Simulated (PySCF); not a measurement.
Spectra and structures to be paired. The calculation used TDDFT PBE0/def2-SVPD, vertical, gas phase, core orbitals frozen in the response (PySCF). Geometries: GFN2-xTB; one conformer of each isolated species. Triplets are in the Tamm–Dancoff approximation.

A. `C1=CC=C(P2PP2)C=C1`
B. `[SiH3]N([SiH3])[SiH3]`
C. `COC(=O)[SiH2]OC(C)=O`
D. `[SiH3]c1cscp1`
E. `ClC/C(=C(\CC)C)F`

Lowest singlet levels (six at most, fewer where fewer were computed) with oscillator strengths:

1. 212 nm (f 0.000); 181 nm (f 0.004 summed over 2 states); 176 nm (f 0.061); 166 nm (f 0.000); 165 nm (f 0.006 summed over 2 states); 160 nm (f 0.000); T1 5.56 eV
2. 217 nm (f 0.226); 195 nm (f 0.049); 189 nm (f 0.001); 187 nm (f 0.007); 176 nm (f 0.011); 168 nm (f 0.028); T1 3.84 eV
3. 249 nm (f 0.083); 241 nm (f 0.005); 237 nm (f 0.011); 217 nm (f 0.001); 211 nm (f 0.120); 200 nm (f 0.004); T1 3.12 eV
4. 252 nm (f 0.000); 243 nm (f 0.158); 235 nm (f 0.000); 232 nm (f 0.044); 230 nm (f 0.003); 222 nm (f 0.035); T1 3.88 eV
5. 243 nm (f 0.004); 213 nm (f 0.001); 182 nm (f 0.005); 180 nm (f 0.003); 177 nm (f 0.000); 169 nm (f 0.005); T1 4.39 eV

Task: Match each spectrum to its molecule.

Result: 1 = B, 2 = E, 3 = D, 4 = A, 5 = C.
- A: S1 at 4.93 eV, HOMO→LUMO+1 (84%), HOMO-2→LUMO (9%); Löwdin shares by element: HOMO phosphorus 52%, carbon 13% or more (atoms not listed hold the other 34%); LUMO carbon 44% or more, phosphorus 10% or more (atoms not listed hold the other 46%); HOMO -6.83 and LUMO -0.87 eV; point group Cs, 2 of its 6 listed states under f = 0.0005.
- B: S1 at 5.86 eV, HOMO→LUMO (99%); Löwdin shares by element: HOMO nitrogen 50%, silicon 25% (atoms not listed hold the other 25%); LUMO silicon 50%, nitrogen 8% (atoms not listed hold the other 42%); HOMO -7.55 and LUMO -0.34 eV; point group C3v, 3 of its 8 listed states under f = 0.0005.
- C: S1 at 5.11 eV, HOMO→LUMO (90%); Löwdin shares by element: HOMO oxygen 63% or more, carbon 14% or more, silicon 9%; LUMO oxygen 37% or more, carbon 31% or more, silicon 14% (atoms not listed hold the other 18%); HOMO -7.99 and LUMO -0.84 eV.
- D: S1 at 4.99 eV, HOMO→LUMO (74%), HOMO-1→LUMO (10%); Löwdin shares by element: HOMO carbon 37% or more, phosphorus 32%, sulfur 19%; LUMO carbon 37% or more, phosphorus 29%, sulfur 21%; HOMO -7.07 and LUMO -1.49 eV; point group Cs.
- E: S1 at 5.71 eV, HOMO→LUMO (91%); Löwdin shares by element: HOMO carbon 58% or more, fluorine 12%, chlorine 8% (atoms not listed hold the other 22%); LUMO carbon 51% or more, chlorine 28% (atoms not listed hold the other 22%); HOMO -7.02 and LUMO -0.56 eV.
A and D have S1 within 0.07 eV of each other; their strongest listed levels stand at 5.11 eV (f 0.158) and 5.87 eV (f 0.120).
C and D have S1 within 0.12 eV of each other; their strongest listed levels stand at 6.83 eV (f 0.005) and 5.87 eV (f 0.120).
B and E have S1 within 0.15 eV of each other; their strongest listed levels stand at 7.06 eV (f 0.061) and 5.71 eV (f 0.226).

Run times: 5 timed runs behind this (TDDFT PBE0/def2-SVPD; inputs of 11 to 18 atoms) needed 17 s to 3.1 min of wall time each (median 71 s), on one thread of Arm Neoverse V1 (where recorded). Some hosts were shared with other jobs, which can slow a run.
